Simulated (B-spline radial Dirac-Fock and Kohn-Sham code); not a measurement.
Rn²⁺ 6s: cross section and angular parameters

System: Rn²⁺, configuration [Xe] 4f14 5d10 6s2 6p4; threshold 44.98 eV (orbital energy of the model). The computed values come from a radial finite-basis atomic code: Dirac-Hartree-Slater photoionisation with a Latter tail; cross sections with all multipoles, angular parameters from the dipole term and its interference with E2.

```
hν (eV)  σ (kb)       β       γ
   78.4    56.4  -0.107  -0.140
     80    55.6  -0.051  -0.135
    113    43.3   0.702  -0.020
    191    25.7   1.219   0.148
    213    22.9   1.291   0.178
    300    15.5   1.462   0.304
    389    11.2   1.556   0.379
    450    9.28   1.598   0.413
    832    3.93   1.722   0.520
   1000    2.99   1.748   0.531
   1670    1.34   1.803   0.498
   2660   0.630   1.839   0.376
   2830   0.569   1.843   0.354
   2930   0.537   1.845   0.341
 2984.4   0.521   1.846   0.334
   3430   0.412   1.854   0.276
   3730   0.357   1.859   0.238
   4710   0.238   1.870   0.125
   4840   0.227   1.872   0.112
   5480   0.182   1.877   0.051
   6000   0.155   1.880   0.007
   7420   0.105   1.888  -0.086
 8047.8  0.0905   1.891  -0.116
   8690  0.0784   1.893  -0.140
 9251.7  0.0696   1.894  -0.157
   9600       ?       ?       ?
  12000  0.0422   1.900  -0.187
```

**Question.** Give the values at 9600 eV.

**Answer.** σ = 0.0649 kb, β = 1.895, γ = -0.165. For an s subshell δ is negligible.
